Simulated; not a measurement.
Question: U41+, configuration [Kr] 4d10 4f4 7d1 (not the ground configuration). All-electron calculation, scalar-relativistic Kohn-Sham, BLYP, spin-unpolarised, spherical densities, finite nucleus; Fermi nuclear charge, rms radius 5.8571 fm. Program: a radial shooting solver on a logarithmic mesh with Libxc functionals. Some entries of the table are withheld. Estimate them.

orbital  occ.  eigenvalue (eV)  r(max) (bohr)
1s          2        -117660.4       0.008131
2s          2        -23406.24        0.04832
2p          6        -19752.97        0.04127
3s          2        -7178.944         0.1365
3p          6              (1)         0.1391
3d         10              (2)         0.1137
4s          2        -2954.806         0.2970
4p          6              (3)         0.3143
4d         10        -2257.003         0.3120
4f          4        -1922.843         0.2607
7d          1        -586.3383          1.517

Answer: 
(1) 3p eigenvalue (eV): -6160.908
(2) 3d eigenvalue (eV): -5283.104
(3) 4p eigenvalue (eV): -2600.137

Cost: the run behind this took 0.23 s (wall time) on one thread (processor not recorded).
